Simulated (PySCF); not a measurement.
**Cost of excited-state runs on SMILES O=C(Cl)/C=C/[SiH3], C₃H₅ClOSi**

Atom-mapped SMILES (the numbers label the heavy atoms): `[O:1]=[C:2]([Cl:3])/[CH:4]=[CH:5]/[SiH3:6]`. Hydrogens are named by the atom that carries them.

PySCF with density fitting, on 1 thread of an Arm Neoverse V1, shared host. Command: `OMP_NUM_THREADS=1 python excited_run.py task.json out`

**Question.** How long does each of these runs take, and how much memory?
- magnetisability and related constants, CAM-B3LYP/pcSseg-1; isotopologues
- magnetisability and related constants, KT3/STO-3G; fitting basis def2-qzvpp-jkfit
- magnetisability and related constants, HSE06/3-21G; SCF tolerance 1e-11 Eh

**Answer.** 
| run | level | basis functions | wall time | peak memory (GiB) |
| --- | --- | --- | --- | --- |
| magnetisability and related constants | CAM-B3LYP/pcSseg-1 | 141 | 20 s | 0.76 |
| magnetisability and related constants | KT3/STO-3G | 43 | 5.5 s | 0.48 |
| magnetisability and related constants | HSE06/3-21G | 72 | 6.4 s | 0.48 |

Times from a shared host are rough.
